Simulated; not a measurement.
# Reading a saddle point

A first-order saddle point of CH5BCl2O, singlet, PBE0-D4/def2-TZVP, with one imaginary mode of 1353i cm⁻¹:

B1  (-0.614, 0.112, -0.427)
C2  (0.994, 0.381, 0.281)
Cl3  (-0.430, -0.838, -1.964)
Cl4  (-1.456, 1.690, -0.561)
H5  (0.016, -0.455, 0.739)
O6  (-1.202, -0.772, 0.675)
H7  (1.344, 0.891, -0.616)
H8  (1.024, 1.088, 1.111)
H9  (1.703, -0.442, 0.436)
H10  (-1.380, -1.653, 0.325)
(Å)

Program: an electronic-structure code. Basis: def2-TZVPP and def2-QZVPP. Cores are frozen in the correlated methods. Extrapolation: Hartree–Fock as exp(−7.88 √X), correlation as X^−2.97.

(1) Which contacts change along the imaginary mode, and what lies on either side? (A judgement: the text doesn't fix the answer.)

(2) Which side is lower, and how far does the saddle lie above each? (To be estimated.)

T1 diagnostic: at most 0.011.

Results:

(1) By the calculation: The step is CH₃BCl₂ ([CH3][B]([Cl])[Cl]) + H₂O → BHCl₂O ([OH][B]([Cl])[Cl]) + CH₄, with the molecules in contact on both sides. Shortening one way: B1–O6, C2–H5; lengthening the same way: B1–C2, H5–O6.
```
 pair  one side (Å)  saddle (Å)  other side (Å)
B1–O6          1.68        1.53            1.34
C2–H5          3.23        1.37            1.09
B1–C2          1.57        1.78            3.58
H5–O6          0.97        1.26            3.00
```

(2) Computed: The side with B1–O6, C2–H5 short is lower by 90.2 kJ/mol; the saddle lies 241.3 kJ/mol above it and 151.1 kJ/mol above the other (CCSD(T) at an estimated basis limit (MP2 extrapolated from triple and quadruple zeta, plus CCSD(T) − MP2 in triple zeta); electronic energies).

The step is the kind of ligand exchange by which a precursor binds to a hydroxyl group, or is hydrolysed, in atomic layer deposition of oxides.

Labels in which every atom is bracketed show which atoms are joined, not bond orders.

For scale, one of the runs: CCSD(T)/def2-TZVPP, 247 basis functions, launched by `dft run in.yaml --threads 4 --pin off --events-out ev --progress --plain --max-ram 9574MiB`. Hardware: 4 CPU threads of an Intel Xeon, shared host. Wall time 3.4 min; peak host memory 5.1 GiB.
